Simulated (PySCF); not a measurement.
Quadrupole couplings in `[O+]#[C-]->[W](<-[C-]#[O+])(<-[C-]#[O+])(<-[C-]#[O+])(<-[C-]#[O+])<-[C-]#[O+]`, C6O6W

Geometry:
```
atom   x (Å)   y (Å)   z (Å)
  W1   0.003  -0.004   0.002
  C2  -0.016  -0.015   2.074
  O3  -0.030  -0.021   3.216
  C4   0.020   0.008  -2.070
  O5   0.029   0.015  -3.212
  C6   2.075   0.002   0.020
  O7   3.217   0.005   0.031
  C8  -2.069  -0.010  -0.018
  O9  -3.211  -0.014  -0.031
 C10   0.002   2.068   0.012
 O11   0.000   3.210   0.018
 C12   0.004  -2.077  -0.008
 O13   0.006  -3.219  -0.012
```

Method: field gradients with picture change at KT2/pcJ-1 (dyall-v2z on W), spin–orbit X2C-1e with SNSO screening, no solvent, finite nuclei, structure from PBE0-D3(BJ)/def2-SVP; PySCF integrals, density fitting.

Quadrupole moments (barn): 17O -0.02558.

Task: Give Vzz, the asymmetry η and eQq/h.

Result: 
| nucleus | atoms | Vzz (au) | η | eQq/h (MHz) |
| --- | --- | --- | --- | --- |
| 17O | O3/O5/O7/O9/O11/O13 | -0.249 | 0.00 | 1.49 |

Time and hardware: the KT2/pcJ-1 W:dyall-v2z NMR shielding run behind this (13 atoms in its input) took 7.4 min (wall time) on 2 threads of Arm Neoverse V1, with a peak memory of 3.5 GiB. The host was shared with other jobs, which can slow a run.
